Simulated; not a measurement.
Geometry optimisation, RKS PBE-D4/def2-SVP.

The input (input.yaml):

```yaml
crystal:
  periodic: [false, false, false]
  atoms:
    - { symbol: Al, position_ang: [0.008223, 0.181951, 0.134052] }
    - { symbol: C, position_ang: [0.003173, 0.150371, 2.099557] }
    - { symbol: H, position_ang: [-0.964475, -0.202674, 2.515347] }
    - { symbol: H, position_ang: [0.840338, -0.452985, 2.511562] }
    - { symbol: H, position_ang: [0.149259, 1.180668, 2.489566] }
    - { symbol: Cl, position_ang: [1.826195, 0.181651, -0.937028] }
    - { symbol: Cl, position_ang: [-1.777352, 0.491187, -0.945583] }
    - { symbol: F, position_ang: [-0.264373, -2.569129, 0.929792] }
    - { symbol: H, position_ang: [-0.251389, -2.12074, 1.747935] }
basis:
  gaussian: { orbitals: def2-SVP }
hamiltonian:
  xc: pbe
  dispersion: d4
relax:
  f_tol: 0.03
  max_steps: 50
```

Command:

```bash
$ dft run input.yaml --threads 2 --pin off --max-ram 3072MiB --backend cpu --events-out ev --progress --plain --runs-dir out
```

Q: Where does it end, and by what steps?

A: The forces met the threshold. After 7 steps the energy has fallen by 0.335 eV; F8 moved furthest, 0.59 Å. Joined: Al1–F8 (2.88 → 2.08 Å).

```csv
step,energy less start (eV),largest force component (eV/Å),accepted
0,0.0000,0.435,yes
1,-0.0945,0.988,yes
2,-0.2253,1.154,yes
3,-0.3011,0.524,yes
4,-0.3260,0.211,yes
5,-0.3215,0.327,no
6,-0.3340,0.111,yes
7,-0.3346,0.023,yes
```

```xyz
9
Properties=species:S:1:pos:R:3
Al -0.024 -0.105 0.254
C 0.002 0.177 2.194
H -0.946 -0.099 2.703
H 0.848 -0.324 2.714
H 0.139 1.263 2.383
Cl 1.805 -0.035 -0.825
Cl -1.798 0.328 -0.832
F -0.231 -2.159 0.503
H -0.226 -2.205 1.450
```

Time of the run: 16 s on 2 threads of Arm Neoverse V2, with other jobs on the host, peak memory 0.15 GiB.
